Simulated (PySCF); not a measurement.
lithium fluoride (FLi), singlet, geometry from GFN2-xTB (such geometries of metal compounds can be far from the true shape); BHANDHLYP/def2-SVP run with PySCF.

Starting point, a job that works:

The PySCF input:
```python
from pyscf import gto, scf, dft

mol = gto.Mole()
mol.atom = '''
    Li   -0.000000   -0.000000   -1.140433
    F     0.000000    0.000000    0.380144
'''
mol.basis = 'def2-svp'
mol.charge = 0
mol.spin = 0
mol.verbose = 4
mol.build()

mf = dft.RKS(mol)
mf.xc = 'bhandhlyp'
mf.kernel()
```

It converges to -107.29005 Eh.

Edit:
```diff
 mf = dft.RKS(mol)
-mf.xc = 'bhandhlyp'
+mf.xc = '0.5*HF + B88, LYP'
 mf.kernel()
```

**Question.** Predict the outcome of the edited job.

**Answer.** The exchange weights add up to more than one. The run ends without an error, but with the wrong result: -113.41285 Eh against -107.29005 Eh for the correct input (-6.12 Eh). Signs: functional in use 0.5*HF + B88, LYP in place of bhandhlyp.

Edit:
```diff
 mf = dft.RKS(mol)
-mf.xc = 'bhandhlyp'
+mf.xc = '50*HF + 0.5*B88, LYP'
 mf.kernel()
```

**Question.** What does the program do after this edit?

**Answer.** Exact exchange was typed in per cent. The run ends without an error, but with the wrong result: -855.04904 Eh against -107.29005 Eh for the correct input (-747.76 Eh). Signs: functional in use 50*HF + 0.5*B88, LYP in place of bhandhlyp.
